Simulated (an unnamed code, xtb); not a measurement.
One start, two levels: C2H8Cl2Si2 (intended: SMILES CC[Si]([SiH3])(Cl)Cl), bond C1-H9 stretched by 1.4 A.

```xyz
14

C      0.5657    -1.6300     0.3738
C      0.3670    -0.3359     1.1533
Si    -0.8963     0.7810     0.3301
Si    -0.1911     1.3854    -1.7022
Cl    -1.1491     2.4998     1.4977
Cl    -2.7332    -0.2114     0.1634
H      0.9466    -1.4147    -0.6467
H     -0.3902    -2.1906     0.3008
H      2.2448    -3.0694     1.5610
H      1.3328     0.2074     1.2234
H      0.0161    -0.5731     2.1796
H     -0.0559     0.1905    -2.5481
H     -1.1689     2.3046    -2.3026
H      1.1115     2.0566    -1.5836
```
Charge 0, spin multiplicity 1.

With GFN2-xTB (xtb) the first stationary point (minimum) lies 110.0 kcal/mol below the start; the intended bonds are there; point group C1.

### Question
What does PBE0/def2-TZVP, restricted as run in the unnamed code give from the same start?

### Answer
The same connectivity: the first stationary point (minimum) lies 120.0 kcal/mol below the start; the intended bonds are there; point group C1.
Bonds (Å): C1–C2 1.526, C1–H7 1.093, C1–H8 1.092, C1–H9 1.092, C2–Si3 1.865, C2–H10 1.096, C2–H11 1.095, Si3–Si4 2.342, Si3–Cl5 2.063, Si3–Cl6 2.065, Si4–H12 1.487, Si4–H13 1.485, Si4–H14 1.488; angles (°): C2–C1–H7 111.8, C2–C1–H8 111.3, C2–C1–H9 110.9, H7–C1–H8 107.5, H7–C1–H9 107.4, H8–C1–H9 107.7, C1–C2–Si3 114.4, C1–C2–H10 111.0, C1–C2–H11 111.0, Si3–C2–H10 106.8, Si3–C2–H11 107.0, H10–C2–H11 106.2, C2–Si3–Si4 116.3, C2–Si3–Cl5 108.1 (the first ones only).  Bonds are judged by distance (1.2 times the sum of covalent radii, 1.32 for bridging hydrogen, 1.5 where pieces are held stiffly; atoms across a flat four-ring of two O, N, S or halogen bridges, and doubly bridged s-block atoms, are not joined).
